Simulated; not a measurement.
Program: an electronic-structure code.

input.yaml

```yaml
crystal:
  periodic: [false, false, false]
  atoms:
    - { symbol: Si, position_ang: [-0.071313, -0.194607, 0.48332] }
    - { symbol: O, position_ang: [0.405324, -0.423934, 2.065093] }
    - { symbol: H, position_ang: [6.134285, 12.508953, 2.451191] }
    - { symbol: Cl, position_ang: [1.259955, 0.53257, -1.03392] }
    - { symbol: Cl, position_ang: [-1.918746, 0.899291, 0.152942] }
    - { symbol: O, position_ang: [-0.329059, -1.850011, 0.009645] }
    - { symbol: Si, position_ang: [-1.661134, -2.818101, 0.317853] }
    - { symbol: H, position_ang: [-6.750182, -0.028122, 5.085718] }
    - { symbol: H, position_ang: [-6.241689, -1.766553, -11.041129] }
    - { symbol: H, position_ang: [-0.788385, -4.093882, 0.25991] }
basis:
  gaussian: { orbitals: STO-3G }
hamiltonian:
  xc: blyp
  dispersion: d4
md:
  timestep: 0.5
  n_steps: 25
  ensemble: nvt_langevin
  temperature: 300.0
  initial_velocities: maxwell_boltzmann
  seed: 183898
  masses: [{ species: H, mass: 2.014 }]
  temperature_schedule: [{ n_steps: 500, end_temperature: 100.0 }]
```

Command:

```bash
$ dft run input.yaml --threads 1 --pin off --max-ram 2048MiB --backend cpu --events-out ev --progress --plain --runs-dir out
```

Q: What does the program answer?

A: The input was rejected before any iteration.

```
Error: invalid value for `md.temperature_schedule`: takes 500 steps (the sum of its n_steps), more than the run's md.n_steps: 25 — raise that, or shorten the schedule
```

The BLYP-D4/STO-3G dynamics run behind this (10 atoms in its input) lasted 0.02 s of wall time on one thread of Arm Neoverse V2. The host was shared with other jobs. The program was a development build.
